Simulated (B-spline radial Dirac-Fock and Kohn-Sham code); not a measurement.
**Two-hole binding energies of Ds¹⁸⁺**

System: darmstadtium as Ds¹⁸⁺ in the configuration [Rn] 5f6 (tabulated as the ground configuration, which this calculation does not bear out).

Input of the calculation (task.json; shells as n, l, electrons):

```json
{"items": [{
  "Z": 110,
  "q": 18,
  "cfg": [[1, 0, 2], [2, 0, 2], [2, 1, 6], [3, 0, 2], [3, 1, 6], [3, 2, 10], [4, 0, 2], [4, 1, 6], [4, 2, 10], [4, 3, 14], [5, 0, 2], [5, 1, 6], [5, 2, 10], [5, 3, 6], [6, 0, 2], [6, 1, 6]],
  "A": 282,
  "rrms": 6.0522,
  "do": ["binding", "quiet", "double"]
}]}
```

Launch: `python xray_run.py task.json out`

These are calculated numbers from a radial atomic solver; the model is Dirac-Fock (average of configuration) total-energy differences with a finite nucleus, the Breit interaction including its frequency dependence, and self-energy and vacuum-polarisation corrections. U is the two-hole binding energy less the two single-hole energies, the effective repulsion of the holes after relaxation. Each two-hole energy is an average over J within one jj subconfiguration.

| holes | E(a) (eV) | E(b) (eV) | E(ab) (eV) | U (eV) |
| --- | --- | --- | --- | --- |
| 1s⁻² | 182113.8 | 182113.8 | 367215.6 | 2988.1 |
| 1s⁻¹ 2p3/2⁻¹ | 182113.8 | 26525.3 | 209225.0 | 585.9 |
| 1s⁻¹ 3p3/2⁻¹ | 182113.8 | 7490.2 | 189815.0 | 211.0 |
| 1s⁻¹ 3d3/2⁻¹ | 182113.8 | 6722.0 | 189041.3 | 205.5 |
| 2s⁻² | 37254.7 | 37254.7 | 74990.4 | 481.1 |
| 2s⁻¹ 2p1/2⁻¹ | 37254.7 | 36178.6 | 73909.4 | 476.2 |
| 2s⁻¹ 3p3/2⁻¹ | 37254.7 | 7490.2 | 44922.8 | 177.9 |
| 2p1/2⁻¹ 3d5/2⁻¹ | 36178.6 | 6316.3 | 42684.5 | 189.7 |
| 3p3/2⁻² | 7490.2 | 7490.2 | 15107.8 | 127.4 |
| 4d5/2⁻² | 1868.0 | 1868.0 | 3797.9 | 61.9 |
| 4f5/2⁻¹ 4f7/2⁻¹ | 1375.3 | 1343.8 | 2786.9 | 67.8 |
| 5d3/2⁻² | 672.5 | 672.5 | 1379.9 | 34.9 |
| 5d3/2⁻¹ 5d5/2⁻¹ | 672.5 | 643.0 | ? | ? |
| 5d5/2⁻² | 643.0 | 643.0 | 1320.2 | 34.1 |

Problem. Give the missing two-hole energy and U.

Solution. E(ab) = 1350.4 eV and U = 34.9 eV.
